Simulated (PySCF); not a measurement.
# Telling isomers of C$_{5}$H$_{9}$FO$_{3}$Si apart by NMR

Theoretical values (PySCF 2.14): PBE0/pcSseg-1 with gauge-including orbitals, geometry: GFN2-xTB. Single conformer, fast rotation and ring inversion assumed for equivalent nuclei, isolated molecule, non-relativistic.

Referencing at the same level of theory: TMS for ¹H and ¹³C. Splittings of carbon signals by F and P are missing where no couplings were computed. Where no couplings were computed, multiplicities follow the n + 1 count of equivalent neighbours, and m marks all less simple cases (inequivalent or close neighbours, rings, F or P nearby). Acid and N–H amide carbonyl carbons lie up to 10 ppm further downfield in solution (hydrogen bonding). Shifts are as computed. Against solution values, carbons near 30 ppm lie about +3 ppm off and those near 130 ppm about +5 ppm. Of 1211 compounds with measured shifts, 218 miss one by over three times the rms of a fit or turn the order of signals round; such compounds aren't used in these exercises. OH and NH positions are gas-phase values without hydrogen bonding to other molecules.

(1) Tabulate the signals of `O=C(O)/C=C(/CCF)[SiH2]O`, `C/C(=C/C(=O)O)O[SiH2]CF` and their relative energies.

(2) What is the quickest way to tell O=C(O)/C=C(/CCF)[SiH2]O from C/C(=C/C(=O)O)O[SiH2]CF?

Results:

(1) 
| SMILES | carbon types | δC | δH | E rel. (kcal/mol) |
| --- | --- | --- | --- | --- |
| O=C(O)/C=C(/CCF)[SiH2]O | 2×C 1×CH 2×CH2 | 188.8, 175.1, 133.1, 90.0, 45.5 | 6.49 (s, 1H), 6.39 (br s, 1H), 5.02 (s, 2H), 4.73 (m, 2H), 2.85 (m, 2H), 2.37 (br s, 1H) | 0.0 |
| C/C(=C/C(=O)O)O[SiH2]CF | 2×C 1×CH 1×CH2 1×CH3 | 176.7, 170.9, 103.9, 78.4, 26.2 | 5.63 (br s, 1H), 5.43 (s, 1H), 5.20 (m, 2H), 5.18 (m, 2H), 2.08 (s, 3H) | 11.5 |

Energies are electronic energies at PBE0/pcSseg-1 on these geometries, without zero-point or thermal terms, each for the one conformer computed, which needn't be the lowest.

(2) Both give the same number of carbon signals, but DEPT or the intensities differ. The first has an allylic sp3 CH2 at 45.5 ppm, the second an allylic methyl carbon (CH3) at 26.2 ppm. Their most deshielded carbons lie at 188.8 and 176.7 ppm. In the proton spectra the most deshielded non-exchanging signals are 6.49 (s, 1H) and 5.43 (s, 1H).

Time and hardware: of two timed runs behind this (PBE0/pcSseg-1 NMR shielding; inputs of 19 atoms), the shorter needed 39 s of wall time and the longer 44 s, on one thread of Arm Neoverse V1 or Arm Neoverse V2. The hosts were shared with other jobs, which can slow a run.
